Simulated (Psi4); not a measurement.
MP2, SCS-MP2 and SOS-MP2 from spin components

System: C₂H₆AlF (SMILES [CH3][Al]([CH3])[F]), singlet, geometry from GFN2-xTB (such geometries of metal compounds can be far from the true shape). Level: MP2/cc-pVDZ (Psi4). Sums are taken with unrounded values, so a last digit can differ.

The Psi4 input:
```
memory 2 GB

molecule mol {
0 1
Al   -0.018122    0.013841   -0.018150
C     1.808266   -0.200631   -0.776433
H     2.235444   -1.187839   -0.587723
H     2.517574    0.524854   -0.369295
H     1.788200   -0.049842   -1.860537
C    -0.745277   -0.556671    1.742736
H    -1.426969   -1.406597    1.640447
H    -1.330043    0.248003    2.199605
H     0.027221   -0.849799    2.455767
F    -1.105974    0.787233   -1.004459
}

set {
  basis cc-pvdz
  reference rhf
  freeze_core true
}

energy('mp2')
print_variables()
```

It gave an SCF energy of -420.678308 Eh, a same-spin correlation energy of -0.129349 Eh and an opposite-spin one of -0.415829 Eh.

### Question
Work out the MP2, SCS-MP2 (6/5 and 1/3) and SOS-MP2 (1.3 and 0) correlation and total energies.

### Answer
MP2: -0.415829 + (-0.129349) = -0.545178 Eh, total -421.223486 Eh, as the program printed. SCS-MP2: 1.2 × (-0.415829) + (-0.129349)/3 = -0.542111 Eh, total -421.220419 Eh. SOS-MP2: 1.3 × (-0.415829) = -0.540578 Eh, total -421.218886 Eh. Opposite spins carry 76 % of the MP2 correlation; same-spin pairs are already kept apart by exchange.
